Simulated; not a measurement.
Series AuX(NCMe): PBE0-D4/def2-TZVPD single points on relaxed structures, gas phase. Core potentials for Au, no spin–orbit coupling. A negative affinity means that the extra electron isn't bound at that geometry and level; within about 0.2 eV of zero the sign isn't settled. Binding counts from free atoms in the multiplicity of their measured ground term, without zero-point energy. Names give formal oxidation states. The structures are stationary points that may keep the symmetry of their start. Remarks come from the PBE and PBE0 runs and from stability tests at other levels; not every state was tested. A HOMO above zero means that the electron is unbound at that level and held by the basis, or that self-interaction error raises the level; the energy of removing that electron tells which. HOMO above LUMO (over both spins in singlets and doublets, within one spin in higher multiplets; at PBE or PBE0), or a gap under 0.15 eV within one spin, warns that the state may not be the lowest or that an electron is smeared out.

Estimate the order by LUMO (eV), lowest first.
A. Au(NCMe)(OH) (C2H4AuNO) (singlet)
B. Au(NCMe)Br (C2H3AuBrN) (singlet)
C. Au(NCMe)H (C2H4AuN) (singlet)
D. Au(NCMe)F (C2H3AuFN) (singlet)
E. Au(NCMe)Cl (C2H3AuClN) (singlet)
F. Au(NCMe)Me (C3H6AuN) (singlet)

B (-1.13), E (-0.99), D (-0.89), A (-0.71), C (-0.62), F (-0.54).

In full:

```json
{"species": "Au(NCMe)Cl (C2H3AuClN)", "atoms": "8", "state": "singlet", "geometry": "PBE0-D4/def2-SVP", "HOMO (eV)": "-7.02", "LUMO (eV)": "-0.99", "gap (eV)": "6.03", "vertical EA (eV)": "-0.24", "binding per atom (eV)": "3.95", "point group (within 0.1 Å)": "–", "remarks": "HOMO above zero (-1 doublet)"}
{"species": "Au(NCMe)Br (C2H3AuBrN)", "atoms": "8", "state": "singlet", "geometry": "PBE-D4/def2-SVP", "HOMO (eV)": "-6.71", "LUMO (eV)": "-1.13", "gap (eV)": "5.58", "vertical EA (eV)": "-0.21", "binding per atom (eV)": "3.90", "point group (within 0.1 Å)": "–", "remarks": "HOMO above zero (-1 doublet), gap within one spin near zero at PBE or PBE0 (-1 doublet)"}
{"species": "Au(NCMe)H (C2H4AuN)", "atoms": "8", "state": "singlet", "geometry": "B3LYP-D4/def2-SVP", "HOMO (eV)": "-6.41", "LUMO (eV)": "-0.62", "gap (eV)": "5.79", "vertical EA (eV)": "-0.45", "binding per atom (eV)": "3.87", "point group (within 0.1 Å)": "C3v", "remarks": "HOMO above zero (-1 doublet)"}
{"species": "Au(NCMe)F (C2H3AuFN)", "atoms": "8", "state": "singlet", "geometry": "PBE0-D4/def2-SVP", "HOMO (eV)": "-7.42", "LUMO (eV)": "-0.89", "gap (eV)": "6.53", "vertical EA (eV)": "-0.31", "binding per atom (eV)": "3.98", "point group (within 0.1 Å)": "C3v", "remarks": "HOMO above zero (-1 doublet)"}
{"species": "Au(NCMe)(OH) (C2H4AuNO)", "atoms": "9", "state": "singlet", "geometry": "PBE0-D4/def2-SVP", "HOMO (eV)": "-6.35", "LUMO (eV)": "-0.71", "gap (eV)": "5.65", "vertical EA (eV)": "-0.40", "binding per atom (eV)": "3.94", "point group (within 0.1 Å)": "–", "remarks": "HOMO above zero (-1 doublet)"}
{"species": "Au(NCMe)(SH) (C2H4AuNS)", "atoms": "9", "state": "singlet", "geometry": "PBE-D4/def2-SVP", "HOMO (eV)": "-5.74", "LUMO (eV)": "-1.02", "gap (eV)": "4.71", "vertical EA (eV)": "-0.28", "binding per atom (eV)": "3.85", "point group (within 0.1 Å)": "–", "remarks": "HOMO above zero (-1 doublet), gap within one spin near zero at PBE or PBE0 (-1 doublet)"}
{"species": "Au(NCMe)Me (C3H6AuN)", "atoms": "11", "state": "singlet", "geometry": "r2SCAN-D4/def2-SVP", "HOMO (eV)": "-6.23", "LUMO (eV)": "-0.54", "gap (eV)": "5.69", "vertical EA (eV)": "-0.47", "binding per atom (eV)": "3.99", "point group (within 0.1 Å)": "–", "remarks": "HOMO above zero (-1 doublet)"}
```

The gap (eV) runs from 4.71 (Au(NCMe)(SH)) to 6.53 (Au(NCMe)F). The vertical EA (eV) runs from -0.47 (Au(NCMe)Me) to -0.21 (Au(NCMe)Br).

Wall times, where recorded: PBE0-D4/def2-TZVP single point (7 runs, 8 to 11 atoms), 1.6 to 5.5 s each on 2 to 4 threads; PBE-D4/def2-SVP relaxation (2 runs, 8 to 9 atoms), 4.1 to 6.5 s each on 4 threads; r2SCAN-D4/def2-SVP relaxation (11 atoms), 7.5 s on 4 threads; PBE0-D4/def2-SVP relaxation (3 runs, 8 to 9 atoms), 7.5 to 19 s each on 2 to 4 threads; PBE0-D4/def2-TZVPD single point (14 runs, 8 to 11 atoms), 2.2 to 50 s each on 2 to 4 threads; B3LYP-D4/def2-SVP relaxation (8 atoms), 11 s on 4 threads. They ran on various Arm Neoverse and Intel Xeon processors. Launch command of the longest: `dft run in.yaml --threads 4 --pin off --events-out ev --progress --plain --max-ram 3916MiB`. Each time covers all that its run computed. The hosts were shared, so the times are rough. The program was a development build.
